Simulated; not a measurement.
Program: an electronic-structure code.

input.yaml

```yaml
crystal:
  periodic: [false, false, false]
  atoms:
    - { symbol: Hf, position_ang: [0.072021, 0.0, -0.027352] }
    - { symbol: F, position_ang: [0.255962, 0.0, 1.884164] }
    - { symbol: F, position_ang: [1.874452, 0.0, -0.622815] }
    - { symbol: F, position_ang: [-0.650529, 1.596073, -0.782425] }
    - { symbol: F, position_ang: [-0.650529, -1.596073, -0.782425] }
    - { symbol: Br, position_ang: [-2.830868, 0.0, 1.279625] }
    - { symbol: H, position_ang: [-2.203108, 0.0, 2.552327] }
basis:
  gaussian: { orbitals: def2-SVP }
hamiltonian:
  xc: { name: BHLYP }
  dispersion: d4
neb:
  order_check: false
  images: 1
  f_tol: 0.03
  max_iterations: 8
  climbing: true
  final_atoms:
    - { symbol: Hf, position_ang: [-0.43499928, 0.0, -0.10728736] }
    - { symbol: F, position_ang: [-0.11327515, 0.0, 2.19225272] }
    - { symbol: F, position_ang: [1.44645752, 0.0, 0.19217963] }
    - { symbol: F, position_ang: [-0.63274063, 1.527925, -1.19945145] }
    - { symbol: F, position_ang: [-0.63274063, -1.527925, -1.19945145] }
    - { symbol: Br, position_ang: [-2.77076257, 0.0, 1.09729014] }
    - { symbol: H, position_ang: [-0.99453826, 0.0, 2.52556676] }
  initial_path: idpp
  relax_end_points: true
```

Command:

```bash
$ dft run input.yaml --threads 4 --pin off --max-ram 5120MiB --backend cpu --events-out ev --progress --plain --runs-dir out
```

Question: What happens when this is run?

Answer: The input was rejected before any iteration.

```
Error: invalid value for `basis.gaussian`: such a run doesn't read neb.relax_end_points; remove what it names
```

The BHLYP-D4/def2-SVP path search behind this (7 atoms in its input) lasted 0.06 s of wall time on 4 threads of AMD EPYC 7R43 (Zen 3). The host was shared, and the program was a development build.
